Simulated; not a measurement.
Cost and result up the ladder for trans-PdBr2(PMe3)2 (C6H18Br2P2Pd) (29 atoms). Total charge 0; singlet. Geometry: PBE-D4/def2-SVP.

```xyz
29

Pd   -0.004   -0.003    0.000
Br    1.219   -1.847   -1.100
P    -0.804    0.831   -2.019
C    -0.245    2.550   -2.346
C    -0.372   -0.071   -3.561
C    -2.639    0.927   -2.072
H    -0.693    2.946   -3.281
H     0.860    2.559   -2.432
H    -0.538    3.177   -1.481
H     0.729   -0.116   -3.662
H    -0.740   -1.112   -3.491
H    -0.819    0.436   -4.441
H    -3.055   -0.096   -1.982
H    -2.977    1.524   -1.203
H    -2.986    1.388   -3.019
Br   -1.198    1.865    1.090
P     0.798   -0.835    2.020
C     0.289    0.010    3.569
C     0.328   -2.588    2.309
C     2.634   -0.832    2.103
H     0.744   -0.492    4.448
H    -0.815   -0.006    3.649
H     0.603    1.071    3.528
H    -0.775   -2.660    2.373
H     0.671   -3.184    1.440
H     0.781   -2.972    3.247
H     3.018   -1.393    1.229
H     2.995    0.214    2.039
H     2.993   -1.291    3.047
```

The program on 6 threads of Intel Xeon on a shared host. Times are rough, and most runs start from the orbitals of an earlier one. PBE0-D4/def2-TZVP serves as the yardstick here, not as an exact answer. Differences are given only for rows in sets of like size (and for xTB, whose basis is part of the method), since another set adds its own error. Binding counts from free atoms at the same level (Pd singlet, Br doublet, P quartet, C triplet, H doublet; other spins of the atoms weren't run), without zero-point energy or a counterpoise term.

In the def2 sets Pd takes a core potential; there is no spin–orbit coupling. Correlated methods freeze 34 core orbitals; core or outer-core shells of Pd, Br are correlated, in sets that lack core-valence functions. The rows differ in basis, and correlated rows in double-zeta sets carry the largest basis error.

Correlated methods converge slowly with the basis, most of all in double-zeta sets.

```
                          level  functions  wall time  binding energy per atom (eV)  difference from PBE0-D4/def2-TZVP (eV)                         remarks
                PBE-D4/def2-SVP        305       11 s                          3.82                                       –                               –
               PBE-D4/def2-TZVP        504       23 s                          3.81                                    0.06                               –
               PBE0-D4/def2-SVP        305       25 s                          3.76                                       –                               –
                   MP2/def2-SVP        305       33 s                          3.56                                       –  test for broken spin undecided
            r2SCAN-D4/def2-TZVP        504       42 s                          3.77                                    0.02                               –
PBE0-D4/def2-TZVP (with forces)        504       79 s                          3.75                                    0.00                               –
```
